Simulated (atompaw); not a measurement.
# What one change does to a pseudopotential (Pu, PAW (atompaw))

- Element: Pu
- Generator: atompaw 4.2.0.5
- Type: PAW
- Functional: LDA (PW92)
- Relativity: scalar-relativistic
- Frozen core: [Xe] 4f14 5d10
- Valence charge: 16
- Reference configuration: 5f5 6s2 6p6 6d1 7s2 7p0
- Partial waves: 6s (bound): rc 2.35 bohr; 7s (bound): rc 3.00 bohr; 6p (bound): rc 1.85 bohr; 7p (bound, empty): rc 3.00 bohr; 6d (bound): rc 3.00 bohr; 6d channel at 0.85 Ry: rc 3.00 bohr; 5f (bound): rc 3.00 bohr; 5f channel at 0.95 Ry: rc 1.30 bohr
- Local potential: bessel scheme, radius 2.20 bohr
- Core correction: smooth core density matched at 2.05 bohr
- Augmentation charge: besselshape compensation charge, radius 2.30 bohr; PAW radius 3.00 bohr; waves and projectors: custom polynom vanderbiltortho

Change: augmentation besselshape compensation charge, radius 2.30 bohr; PAW radius 3.00 bohr; waves and projectors: custom polynom2 7 10 vanderbiltortho.

Cutoffs: the cutoffs (Ry, on a coarse ladder) from which the occupation-weighted sum of valence levels, in a spherical-Bessel basis at the reference potential, stays within 10 and 1 mRy of its value at 400 Ry; they do not see the model core or the augmentation charge, which bear on the density cutoff.

What does the change do?

The potential gets harder (21 Ry and 35 Ry → 25 Ry and 45 Ry); a bound ghost appears in s, which as a rule spoils a file; the range in which the s phases agree narrows (upper end 3.8 → 0.1); the range in which the p phases agree narrows (upper end at the end of the scan → 0.8).

| quantity | base | changed |
| --- | --- | --- |
| cutoff, loose | 21 Ry | 25 Ry |
| cutoff, tight | 35 Ry | 45 Ry |
| loose cutoff by channel (10 mRy a level) | s 8 Ry, p 10 Ry, d 8 Ry, f 12 Ry | s 12 Ry, p 12 Ry, d 10 Ry, f 8 Ry |
| bound ghosts | none | s |
| s: phases at 3.01 bohr within 0.05 rad from the reference energy up to (Ry; the scan ends near 5) | 3.8 | 0.1 |
| p: phases at 3.01 bohr within 0.05 rad from the reference energy up to (Ry; the scan ends near 5) | to the end of the scan | 0.8 |
| d: phases at 3.01 bohr within 0.05 rad from the reference energy up to (Ry; the scan ends near 5) | to the end of the scan | 3.0 |
| f: phases at 3.01 bohr within 0.05 rad from the reference energy up to (Ry; the scan ends near 5) | 4.5 | 1.6 |
| lowest overlap eigenvalue by channel | s 0.50, p 0.56, d 0.94, f 0.71 | s 0.45, p 0.40, d 0.87, f 1.00 |

 A true bound ghost makes a file unfit for plane-wave use even where its test errors are small: the radial tests pick states by their node count and pass the ghost by. The cutoffs see the waves, projectors and local potential, not the compensation charge or the core.

The phases are scanned on a grid, which can step over a narrow ghost, so a range of agreement may be shorter than given.

Of two timed runs behind this, the shorter took 19 s of wall time and the longer 21 s, on one thread (processor not recorded).
